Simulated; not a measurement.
Species: Ni XXVII. Configuration: 1s1.5 2p0.5 (fractional occupations, a model configuration). Method: non-relativistic Kohn-Sham, BP86, spin-polarised, spherical densities, point nucleus; open shells are filled with parallel spins first; computed with a radial shooting solver on a logarithmic mesh with Libxc functionals.

Normalised radial functions P(r) = r R(r), r in bohr:

r,2p up,3p up
0.001983,0.0030,0.0018
0.002461,0.0046,0.0027
0.003055,0.0071,0.0042
0.003791,0.0108,0.0063
0.004668,0.0161,0.0095
0.005793,0.0245,0.0144
0.00719,0.0370,0.0217
0.008923,0.0556,0.0326
0.01099,0.0819,0.0480
0.01363,0.1216,0.0712
0.01692,0.1789,0.1047
0.021,0.2604,0.1521
0.02607,0.3738,0.2178
0.03209,0.5213,0.3026
0.03983,0.7217,0.4161
0.04943,0.9741,0.5556
0.06135,1.2743,0.7142
0.07554,1.5915,0.8672
0.09375,1.9134,0.9917
0.1164,2.1695,1.0270
0.1444,2.2876,0.9056
0.1778,2.2115,0.5860
0.2207,1.9138,0.0347
0.2739,1.4424,-0.6553
0.3399,0.9160,-1.2894
0.4185,0.4842,-1.6236
0.5194,0.1932,-1.5456
0.6446,0.0557,-1.1133
0.8,0.0108,-0.5911
0.985,0.0014,-0.2297
1.222,0.0001,-0.0567
1.517,0.0000,-0.0083

2p up: eigenvalue -2409.1 eV, 0 radial nodes, <r> = 0.186 bohr, 90 % of the charge inside 0.297 bohr. 3p up (empty): eigenvalue -1055.5 eV, 1 radial node at r = 0.223 bohr, <r> = 0.468 bohr, 90 % of the charge inside 0.689 bohr.

Time and hardware: the run behind this took 0.05 s of wall time on one thread (processor not recorded).
